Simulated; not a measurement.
Polarisability of the americium ion Am3+, [Rn] 5f6, at imaginary frequency. All-electron calculation, non-relativistic Kohn-Sham, PBE, spin-polarised, spherical densities, point nucleus; open shells are filled with parallel spins first (spin-orbit coupling, left out, can overturn this in heavy ions); relativity is left out, which matters for an element this heavy. Program: a radial shooting solver on a logarithmic mesh with Libxc functionals. Response by self-consistent Sternheimer equations with the Hartree and adiabatic LDA kernel.

w (hartree)  alpha1(iw) (bohr^3)
0.00266                    8.452
0.0143                     8.450
0.0360                     8.441
0.0697                     8.412
0.118                      8.339
0.186                      8.180
0.280                      7.868
0.413                      7.311
0.605                      6.414
0.892                      5.151
1.35                       3.672
2.12                       2.271
3.59                       1.178
6.94                      0.4599
17.5                      0.1067

Static values: alpha1 = 8.452 bohr^3 (1.252 angstrom^3; uncoupled 16.69).

Run time: the run behind this needed 2.5 s on one thread (processor not recorded).
